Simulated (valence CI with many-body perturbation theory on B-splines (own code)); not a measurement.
# Forbidden lines of At79+

Computed by valence CI with perturbative core correlation (CI+MBPT): four valence electrons over a frozen Dirac-Fock core [He], radial functions for each j: 11 s, 11 p, 10 d, 8 f, 5 g, 2 h, with the one-electron correlation potential Σ1 (screened to all orders), the two-electron term Σ2, the three-electron term Σ3, Breit, model QED; selected single and double excitations, second order for the rest, scaled by the run's own slope (own B-spline code, finite nucleus).

No measured spectrum was set against this ion. As an estimate, large intervals hold to a few tenths of a per cent, small ones and those within an open d or f shell to about a per cent. Among the levels kept, up to 1100 cm⁻¹ of a level comes from second order outside the variational space, and about a tenth of that is noise between levels of different J, which matters for small intervals.

Lines 51 to 86 of 86 in falling wavelength, among levels below 170100 × 10³ cm⁻¹, chosen from the decays that carry over 1 % of a level's rate. Wavelengths and rates use the calculated energies. Electric multipoles are in the length gauge, E1 and E2 with the static RPA response of the core. S is in atomic units (e²a₀⁴ for E2 and M2, e²a₀⁶ for E3), for M1 in squared Bohr magnetons. Weak lines are less certain than strong ones. Lines between different terms over intervals too small for the method are left out, as are lines whose strength nearly cancels. The highest levels of a list are the least certain.

Levels are named by their leading jj configuration (3d3/2^4 stands for four electrons in 3d with j = 3/2), which in mixed levels can hold well under half, so a name can repeat and another be missing. Letters in brackets count levels of one name in rising energy.

```tsv
λ vac (nm)	Upper	Lower	Type	A (s⁻¹)	S (a.u.)
0.07988	(2s^2 2p3/2 3p3/2) J=1	(2s^2 2p1/2 2p3/2) J=1	E2	4.36e+11	3.80e-07
0.07979	(2s^2 2p3/2 3p3/2) J=2	(2s^2 2p1/2 2p3/2) J=2	E2	3.03e+12	4.38e-06
0.07970	(2s^2 2p3/2 3p3/2) J=2	(2s^2 2p1/2 2p3/2) J=1	E2	1.31e+12	1.89e-06
0.07962	(2s^2 2p3/2 3p3/2) J=0	(2s^2 2p1/2 2p3/2) J=2	E2	4.28e+12	1.22e-06
0.07885	(2s 2p1/2 2p3/2 3d5/2) J=5	(2s 2p1/2^2 2p3/2) J=2	E3	4.43e+10	2.94e-07
0.07854	(2s^2 2p3/2 3d5/2) J=4	(2s^2 2p1/2 2p3/2) J=2	M2	2.37e+11	5.70e-07
0.07806	(2p1/2^2 2p3/2 3d3/2) J=2	(2s 2p1/2^2 2p3/2) J=1	E2	8.63e+12	1.12e-05
0.07805	(2s 2p1/2 2p3/2 3d3/2) J=3 [a]	(2s^2 2p1/2 2p3/2) J=1	E2	1.19e+13	2.16e-05
0.07802	(2p1/2^2 2p3/2 3d3/2) J=3	(2s 2p1/2^2 2p3/2) J=1	E2	1.33e+13	2.40e-05
0.07796	(2s 2p1/2 2p3/2 3d3/2) J=4	(2s^2 2p1/2 2p3/2) J=2	E2	1.65e+13	3.81e-05
0.07792	(2s 2p1/2^2 3d3/2) J=2	(2s^2 2p1/2^2) J=0	E2	1.76e+13	2.25e-05
0.07755	(2s 2p1/2 2p3/2 3d3/2) J=2 [c]	(2s^2 2p1/2 2p3/2) J=2	E2	4.33e+12	5.43e-06
0.07754	(2p1/2^2 2p3/2 3d3/2) J=2	(2s 2p1/2^2 2p3/2) J=2	E2	1.71e+13	2.14e-05
0.07753	(2s 2p1/2 2p3/2 3d3/2) J=3 [c]	(2s^2 2p1/2 2p3/2) J=2	E2	7.94e+12	1.39e-05
0.07750	(2p1/2^2 2p3/2 3d3/2) J=3	(2s 2p1/2^2 2p3/2) J=2	E2	1.21e+13	2.12e-05
0.07747	(2p1/2^2 2p3/2 3d3/2) J=1	(2s 2p1/2^2 2p3/2) J=2	E2	2.35e+13	1.75e-05
0.07747	(2s 2p1/2 2p3/2 3d3/2) J=2 [c]	(2s^2 2p1/2 2p3/2) J=1	E2	6.66e+12	8.29e-06
0.07745	(2s 2p1/2 2p3/2 3d3/2) J=3 [c]	(2s^2 2p1/2 2p3/2) J=1	E2	2.78e+12	4.84e-06
0.07744	(2p1/2^2 2p3/2 3d3/2) J=0	(2s 2p1/2^2 2p3/2) J=2	E2	2.57e+13	6.39e-06
0.07742	(2s 2p1/2 2p3/2 3d3/2) J=1 [c]	(2s^2 2p1/2 2p3/2) J=1	E2	1.25e+13	9.32e-06
0.07726	(2s 2p1/2 2p3/2 3d5/2) J=4 [a]	(2s^2 2p1/2 2p3/2) J=2	E2	1.31e+12	2.90e-06
0.07690	(2s 2p1/2 2p3/2 3d5/2) J=1 [a]	(2s^2 2p1/2 2p3/2) J=1	E2	3.19e+13	2.30e-05
0.07686	(2s 2p1/2 2p3/2 3d5/2) J=2 [b]	(2s^2 2p1/2 2p3/2) J=2	E2	3.01e+13	3.60e-05
0.07684	(2s 2p1/2^2 3d5/2) J=2	(2s^2 2p1/2^2) J=0	E2	3.37e+13	4.03e-05
0.07679	(2s 2p1/2 2p3/2 3d5/2) J=1 [b]	(2s^2 2p1/2 2p3/2) J=2	E2	3.38e+13	2.42e-05
0.07674	(2s 2p1/2 2p3/2 3d5/2) J=0	(2s^2 2p1/2 2p3/2) J=2	E2	3.41e+13	8.10e-06
0.07658	(2p1/2^2 2p3/2 3d5/2) J=4	(2s 2p1/2^2 2p3/2) J=2	E2	2.65e+13	5.61e-05
0.07654	(2s 2p1/2 2p3/2 3d5/2) J=4 [c]	(2s^2 2p1/2 2p3/2) J=2	E2	1.83e+13	3.87e-05
0.07649	(2s 2p1/2 2p3/2 3d5/2) J=3 [c]	(2s^2 2p1/2 2p3/2) J=1	E2	1.79e+13	2.92e-05
0.07349	(2s^2 2p1/2 4p1/2) J=0	(2s^2 2p1/2 2p3/2) J=2	E2	2.05e+12	3.92e-07
0.07186	(2s 2p1/2^2 4f7/2) J=3	(2s 2p1/2^2 2p3/2) J=1	E2	1.33e+13	1.60e-05
0.07142	(2s 2p1/2^2 4f7/2) J=4	(2s 2p1/2^2 2p3/2) J=2	E2	1.46e+13	2.18e-05
0.07135	(2s^2 2p1/2 4f7/2) J=4	(2s^2 2p1/2 2p3/2) J=2	E2	1.47e+13	2.18e-05
0.07128	(2s^2 2p1/2 4f7/2) J=3	(2s^2 2p1/2 2p3/2) J=1	E2	1.27e+13	1.46e-05
0.06222	(2s^2 2p1/2 4p3/2) J=2	(2s^2 2p1/2^2) J=0	E2	1.47e+12	6.12e-07
0.06178	(2s^2 2p1/2 4f5/2) J=2	(2s^2 2p1/2^2) J=0	E2	1.43e+13	5.73e-06
```

The run behind this took 1.8 min of wall time on one thread of Arm Neoverse V1. The host was shared with other jobs, which can slow a run.
